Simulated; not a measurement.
```yaml
crystal:
  periodic: [true, true, true]
  atoms:
    - {symbol: B, position_ang: [0.403272, 0.811378, -0.553619]}
    - {symbol: C, position_ang: [-1.043733, 0.167565, -0.536859]}
    - {symbol: C, position_ang: [-1.304617, -1.019714, 0.394689]}
    - {symbol: H, position_ang: [0.649141, 1.754415, -1.281778]}
    - {symbol: H, position_ang: [1.380269, -0.114318, -0.755917]}
    - {symbol: B, position_ang: [1.771179, 0.246902, 0.451464]}
    - {symbol: H, position_ang: [1.623557, -0.687825, 1.209412]}
    - {symbol: H, position_ang: [2.834273, 0.820244, 0.351876]}
    - {symbol: H, position_ang: [0.836267, 1.146262, 0.692439]}
    - {symbol: H, position_ang: [-1.282446, -0.104721, -1.591591]}
    - {symbol: H, position_ang: [-1.757614, 0.996658, -0.320921]}
    - {symbol: H, position_ang: [-1.122323, -0.755011, 1.456840]}
    - {symbol: H, position_ang: [-2.349155, -1.385585, 0.320779]}
    - {symbol: H, position_ang: [-0.638079, -1.876240, 0.163208]}
basis:
  gaussian: {orbitals: def2-mTZVPP}
total_charge: -1
magnetization: {spin_polarized: true, initial_magnetization: 1}
hamiltonian: {xc: {name: r2SCAN0}, dispersion: d3bjatm, pseudopotentials: {relativity: scalar}}
scf: {lower_state_search: off}
output: {forces: true}
```

```sh
$ dft run in.yaml --threads 4 --pin off --events-out ev --progress --plain --max-ram 3916MiB
```

It prints (some lines left out):

```
Error: YAML parse error: error: line 2 column 3: crystal: missing field `lattice` (a structure is typed as `lattice` and `atoms`, a molecule's as `atoms` in Å alone, or read from a run's directory, `checkpoint`)
 --> <input>:2:3
1 | crystal:
2 |   periodic: [true, true, true]
3 |   atoms:
4 |     - {symbol: B, position_ang: [0.403272, 0.811378, -0.553619]}
```

(1) Something in this input is off. What?

Results:

(1) The species is marked periodic without a cell. The program refused the input.

Cost: the calculation behind this (14 atoms in its input) lasted 0.05 s of wall time on 4 threads of Arm Neoverse V2. The host was shared with other jobs. The program was a development build.
